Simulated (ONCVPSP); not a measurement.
Transferability test, ONCV potential for copper (Cu)

* Element: Cu (Z = 29)
* Generator: ONCVPSP 4.0.1
* Type: optimised norm-conserving Vanderbilt (ONCV)
* Functional: PBEsol
* Relativity: fully relativistic
* Frozen core: [Ne]
* Valence charge: 19
* Reference configuration: 3s2 3p6 3d10 4s1
* Partial waves: 3s+4s: rc 1.25 bohr, ncon 3, nbas 6, qcut 9.5 1/bohr, 2 projectors; 3p: rc 1.00 bohr, ncon 3, nbas 6, qcut 16 1/bohr, 2 projectors, debl 3.3 Ha; 3d: rc 1.60 bohr, ncon 4, nbas 8, qcut 10.8 1/bohr, 2 projectors, debl 2.6 Ha
* Local potential: polynomial inside 0.80 bohr (lpopt 5, dvloc0 -1 Ha)
* Core correction: Teter function, fcfact 4.25, rcfact 1.6

Open shells are filled in proportion to 2j + 1.

Energies are relative to the spin-unpolarised reference configuration 3s2 3p6 3d10 4s1; without spin polarisation the order of configurations can differ from experiment. Not all tests gave a result: 1 of 4 tests not solved or not reliable.

| valence configuration | charge | ΔE all-electron (eV) | error AE − PS (meV) |
| --- | --- | --- | --- |
| 3s2 3p6 3d10 4s0 | +1 | 8.106 | +9.0 |
| 3s2 3p6 3d9 4s0 | +2 | 29.421 | +12 |
| 3s2 3p6 3d10 4s0.5 | +0.5 | 3.157 | +3.1 |

Levels in the configuration 3s2 3p6 3d10 4s0.5:

```tsv
level	all-electron (eV)	pseudo (eV)
3s j=1/2	-118.446	-118.448
3p j=3/2	-75.224	-75.218
3p j=1/2	-77.803	-77.798
3d j=5/2	-9.037	-9.043
3d j=3/2	-9.309	-9.315
4s j=1/2	-8.061	-8.055
```

Time and hardware: the ONCVPSP run behind this took 6.4 s of wall time on one thread (processor not recorded).
